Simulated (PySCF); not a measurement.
Molecule: `C[C](C)(C)[GeH2][AsH2]`, C4H13AsGe.

Cartesian coordinates in Å; atom numbers follow the order of the lines, from 1:
```xyz
19

C    -1.098    0.763   -0.978
C    -1.036   -0.708   -0.571
C    -1.816   -1.564   -1.569
C    -1.597   -0.895    0.837
Ge    0.856   -1.314   -0.602
As    2.163    0.014    0.962
H    -0.665    0.933   -1.977
H    -0.563    1.410   -0.265
H    -2.147    1.107   -1.010
H    -1.784   -2.634   -1.307
H    -1.428   -1.456   -2.595
H    -2.878   -1.260   -1.586
H    -2.656   -0.582    0.871
H    -1.051   -0.293    1.581
H    -1.554   -1.947    1.160
H     0.931   -2.789   -0.147
H     1.414   -1.212   -2.039
H     2.217    1.199    0.003
H     3.483   -0.540    0.438
```

Geometry PBE0-D3(BJ)/def2-SVP throughout; GIAO in PySCF 2.14, gas phase, one conformer, non-relativistic; equivalent atoms averaged; basis pcSseg-1.

(1) How do the absolute shieldings σ depend on the functional? (ppm; last column core-seconds on shared hosts with different chips, so compare them loosely)

(2) Which nucleus moves most, in ppm?

## Answers

(1) 
```
functional                    kind  C1/C3/C4     C2     Ge5     As6  H16/H17  H18/H19  H7/H8/H9/H10/H11/H12/H13/H14/H15  core-s
        HF            Hartree–Fock     163.8  177.4  1586.8  2066.4    27.81    30.00                             30.70      17
       LDA                     LDA     149.2  150.0  1337.5  1908.3    26.09    28.75                             29.66      32
       PBE                     GGA     149.5  151.4  1370.5  1902.6    26.76    29.36                             30.05      41
      BLYP                     GGA     144.2  144.7  1337.9  1844.7    27.00    29.61                             30.22      40
      BP86                     GGA     148.9  150.0  1362.3  1891.5    26.78    29.39                             30.10      40
      OPBE                     GGA     156.9  160.3  1399.3  1926.9    26.91    29.39                             30.13      40
       KT2                     GGA     152.7  154.2  1441.8  1955.3    26.76    29.37                             30.00      91
       KT3                     GGA     153.1  155.1  1429.2  1918.5    27.14    29.66                             30.20      89
     B97-D                     GGA     149.1  149.7  1359.4  1858.0    27.02    29.57                             30.24      92
     B3LYP           global hybrid     148.9  152.3  1390.8  1897.7    27.13    29.64                             30.27      74
      PBE0           global hybrid     154.8  160.2  1434.4  1962.7    26.97    29.45                             30.17      73
  mPW1PW91           global hybrid     154.0  159.3  1427.3  1950.3    27.04    29.50                             30.22      78
      WP04           global hybrid     143.3  142.8  1361.1  1786.8    27.80    30.12                             30.51      55
     B97-2           global hybrid     154.4  158.8  1421.9  1932.4    27.13    29.58                             30.27      50
 BHandHLYP           global hybrid     154.8  162.2  1467.3  1966.1    27.35    29.73                             30.39      51
 CAM-B3LYP  range-separated hybrid     152.8  159.0  1414.3  1927.4    27.12    29.58                             30.25      68
   wB97X-D  range-separated hybrid     155.0  162.3  1433.2  1953.4    27.16    29.62                             30.30      65
   LC-wPBE  range-separated hybrid     160.5  170.0  1448.1  1977.9    27.17    29.54                             30.29      77
```

(2) As6 (arsenic bonded to Ge, 2 H): from 1786.8 ppm with WP04 to 2066.4 ppm with HF. The smallest spread is 1.03 ppm, at H7/H8/H9/H10/H11/H12/H13/H14/H15. Proton shifts span only some 12 ppm, so a few tenths of a ppm matter as much there as several ppm in carbon.

Relativistic effects, spin–orbit coupling among them, are left out; they matter for As, Ge and for the light atoms bonded to it.
